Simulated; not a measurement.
The numbers below are computed, except where a source is named.
Problem. The mean radii <r> (bohr) of the occupied orbitals of an atom or ion are listed with their occupations. Level of theory: non-relativistic Kohn-Sham, LDA (Slater exchange, Perdew-Wang correlation), spin-unpolarised, spherical densities, point nucleus (a radial shooting solver on a logarithmic mesh with Libxc functionals).

| orbital | occ. | <r> |
|---|---|---|
| 1s | 2 | 0.01740 |
| 2s | 2 | 0.07282 |
| 2p | 6 | 0.06143 |
| 3s | 2 | 0.1786 |
| 3p | 6 | 0.1693 |
| 3d | 10 | 0.1466 |
| 4s | 2 | 0.3430 |
| 4p | 2 | 0.3375 |

Name the element and its charge.

Solution. Z = 87, francium, charge +55: Fr55+ in [Ar] 3d10 4s2 4p2. The 1s radius gives Z: for a bare nucleus <r> = 1.5/Z, 0.01724 bohr for Z = 87, and screening makes it slightly larger (0.01740 here). The occupations add up to 32, and the charge is Z minus that.

Time and hardware: the calculation behind this took 0.1 s of wall time on one thread (processor not recorded).
